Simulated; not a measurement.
Reactions of BH5OSi (`B[SiH2]O`).

Isolated molecules relaxed with PBE0-D4/def2-TZVP; ΔE leaves out vibrations. CCSD(T)/CBS is the MP2 limit (def2-TZVPP, def2-QZVPP) plus CCSD(T) − MP2 in def2-TZVPP, frozen cores. This one scheme is used for every species. Functionals use def2-TZVPP. No spin–orbit coupling; open shells (•) take unrestricted orbitals. def2 core potentials past Kr. For Br, Ge, In outer-core shells are correlated without core-valence functions, which leaves a few kJ/mol of doubt a bond. Scalar relativity is left out up to krypton. One conformer a species, not always the lowest.

```csv
reaction,HF/CBS(def2) (kcal/mol),B2PLYP (kcal/mol)
`B[SiH2]O` + `C[O][In]([OH])[Br]` → `B[SiH](O)OC` + `[OH][InH][Br]`,-26.3,-23.0
`B[SiH2]O` → `[BH2]`• + `O[SiH2]`•,65.5,86.1
`B[SiH2]O` + `OBF` → `O[SiH2]OBF` + BH₃,-37.1,-32.0
`B[SiH2]O` + `F[CH2][GeH2][Cl]` → `B[SiH](O)F` + `[CH3][GeH2][Cl]`,-65.9,-64.8
`B[SiH2]O` + `F[CH2][InH][F]` → `[BH2][InH][CH2]F` + `O[SiH2]F`,-24.0,-21.9
`B[SiH2]O` + HCl → `B[SiH2]Cl` + H₂O,-2.0,-2.5
`B[SiH2]O` + `CO[SiH2]S` → `O[SiH2]O[SiH2]S` + `BC`,-64.9,-64.0
`B[SiH2]O` → BH₃ + `O[SiH]`,35.7,36.5
`B[SiH2]O` + `C=CSC` → `BSC=C` + `C[SiH2]O`,-42.1,-45.1
`B[SiH2]O` + `N=C=N` → `BN=C=N` + `O[SiH3]`,-36.1,-36.3
```

(1) Give the CCSD(T)/CBS values in the same order. (Estimate.)

Largest T1 diagnostic: 0.017, for `N=C=N`.

Answers

(1) The program gave: -22.2, 90.1, -31.3, -65.9, -22.4, -3.8, -64.5, 38.4, -44.7, -33.9 kcal/mol.

Wall-clock times of runs on species here (2 to 12 atoms): PBE0-D4/def2-TZVPP single point (28 runs), 0.2 to 6 s each on 2 to 4 threads; PBE0-D4/def2-TZVP vibrational analysis (24 runs), 0.8 s to 5.7 min each on 2 to 4 threads, plus one NVIDIA H100 GPU for one of the runs. They ran on various AMD EPYC, Arm Neoverse and Intel Xeon processors (where recorded). Some hosts and some GPUs were shared, and the program was a development build.
